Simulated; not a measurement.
OS (SMILES O=S), triplet, at a GFN2-xTB geometry, atoms displaced at random by about 0.1 Å a coordinate.

Here is a job for the program.
Input:
```yaml
crystal:
  periodic: [false, false, false]
  atoms:
    - {symbol: O, position_ang: [0.06631929, 0.07468434, -0.89992441]}
    - {symbol: S, position_ang: [-0.11685685, 0.07546995, 0.36152718]}
basis:
  gaussian:
    orbitals: def2-SVP
hamiltonian:
  xc: pbe
magnetization: {spin_polarized: true, initial_magnetization: 2}
relax: {}
```

Task: Predict the dipole moment from PBE/def2-SVP.

Result: 1.54 D

Task: What is the computed number of basis functions (PBE/def2-SVP)?

Result: 32

Task: Predict the Mulliken (on the basis functions themselves) charges in atom order from PBE/def2-SVP.

Result: O1 -0.30, S2 0.30

Task: What is the computed total energy at the end of the optimisation (PBE/def2-SVP)?

Result: -472.929778 Ha

Task: Give the <S^2> at the level PBE/def2-SVP.

Result: 2.003
